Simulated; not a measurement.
Species: Ts I. Configuration: [Rn] 5f14 6d10 7s1 7p6 (a chosen configuration; the ground configuration is not known). Method: non-relativistic Kohn-Sham, r2SCAN, spin-polarised, spherical densities, point nucleus; open shells are filled with parallel spins first (spin-orbit coupling, left out, can overturn this in heavy ions); meta-GGA in the generalised Kohn-Sham scheme; relativity is left out, which matters for an element this heavy; computed with a radial shooting solver on a logarithmic mesh with Libxc functionals.

Unscreened Slater integrals over Kohn-Sham orbitals (eV). They are taken over the spin-up orbitals.

\begin{tabular}{lr}
integral & value \\ \hline
F0(7p,7p) & 8.5147 \\
F2(7p,7p) & 4.6731 \\
F0(7p,7s) & 9.1374 \\
G1(7p,7s) & 6.1605 \\
F0(7p,6d) & 10.479 \\
F2(7p,6d) & 3.2776 \\
G1(7p,6d) & 0.92287 \\
G3(7p,6d) & 0.86771 \\
F0(7p,6p) & 10.664 \\
F2(7p,6p) & 2.7387 \\
G0(7p,6p) & 0.40592 \\
G2(7p,6p) & 0.57751 \\
F0(7s,7s) & 9.9673 \\
F0(7s,6d) & 11.968 \\
G2(7s,6d) & 1.5661 \\
F0(7s,6p) & 12.244 \\
G1(7s,6p) & 0.78358 \\
F0(6d,6d) & 18.673 \\
F2(6d,6d) & 10.131 \\
F4(6d,6d) & 6.9220 \\
F0(6d,6p) & 20.111 \\
F2(6d,6p) & 10.744 \\
G1(6d,6p) & 13.298 \\
G3(6d,6p) & 8.4498 \\
F0(6p,6p) & 22.040 \\
F2(6p,6p) & 12.171 \\
\end{tabular}

The run behind this took 0.28 s of wall time on one thread (processor not recorded).
